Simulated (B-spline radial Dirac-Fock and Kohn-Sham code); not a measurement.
# Auger decay of the 4s hole in Pu

System: atomic plutonium, 1s2 2s2 2p6 3s2 3p6 3d10 4s2 4p6 4d10 4f14 5s2 5p6 5d10 5f6 6s2 6p6 7s2.

The computed values come from a radial B-spline solver: independent-particle radiative and Coulomb Auger rates from relativistic LDA hole-state orbitals, with Dirac-Fock energies. Kinetic energies are configuration averages from the vacuum level; the two-hole energies are estimated from single-hole states.

```
transition  kinetic energy (eV)  width (meV)  share (%)
   N1-N2O4                36.62         1380        9.4
   N1-N2O5                46.11         2140       14.5
   N1-N3O1                54.74          809        5.5
   N1-N3O2                125.8          999        6.8
   N1-N2O6                156.5          303        2.1
   N1-N2O7                157.6          330        2.2
   N1-N3O3                190.7          852        5.8
   N1-N3O4                297.9          735        5.0
   N1-N3O5                307.9          914        6.2
   N1-N4O1                332.0          332        2.3
   N1-N5O1                379.9          461        3.1
   N1-N6N7                664.1          325        2.2
   N1-N7N7                677.4          285        1.9
   N1-N6O1                746.8          394        2.7
   N1-N7O1                759.1          510        3.5
   N1-N7O3                894.8          264        1.8
```

Coster-Kronig rates are the weakest part of this model and often come out 1.5 to 2.5 times too large. The listed channels hold 75 % of the non-radiative rate. Summed by principal shells, of 14.8 eV in all: NNO 79.7 %, NNP 9.0 %, NNN 7.6 %, NOO 2.7 %, NOP 0.5 %, NNQ 0.5 %.
